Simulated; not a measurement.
`ClC1=CC[SiH2]1`. Charge 0, multiplicity 1.

```xyz
10

Cl   -0.763    0.101   -2.823
C    -0.316    0.044   -1.175
C    -0.456   -0.982   -0.322
C     0.093   -0.526    1.016
Si    0.453    1.116    0.136
H    -0.879   -1.963   -0.534
H    -0.652   -0.503    1.815
H     0.957   -1.100    1.359
H    -0.314    2.313    0.574
H     1.877    1.501   -0.047
```

Problem. List the harmonic frequencies (cm⁻¹, unscaled) at PBE0-D4/def2-TZVP. (An estimate is asked.)

Solution. The calculation gave: 191, 249, 274, 453, 533, 566, 652, 697, 784, 811, 884, 955, 959, 1050, 1104, 1141, 1250, 1439, 1621, 2219, 2225, 3071, 3118, 3147.

Problem. Is this a minimum?

Solution. Yes, all 24 modes are real.

Problem. Give the ideal-gas thermochemistry at 298.15 K and 1 bar (rigid rotor, harmonic oscillator; point group Cs, symmetry number 1).

Solution. Zero-point energy 175.8 kJ/mol; H(298) − E = 193.1 kJ/mol; entropy 318.1 J/(mol·K), of which translation 166.9, rotation 113.1, vibration 38.2; G(298) − E = 98.3 kJ/mol.

Wall times of runs on this molecule (10 atoms): PBE0-D4/def2-TZVP relaxation, 15 s; PBE0-D4/def2-TZVP vibrational analysis, 1.9 min. They ran on 4 threads of Intel Xeon at 2.6 GHz. The hosts were shared with other jobs. The program was a development build.
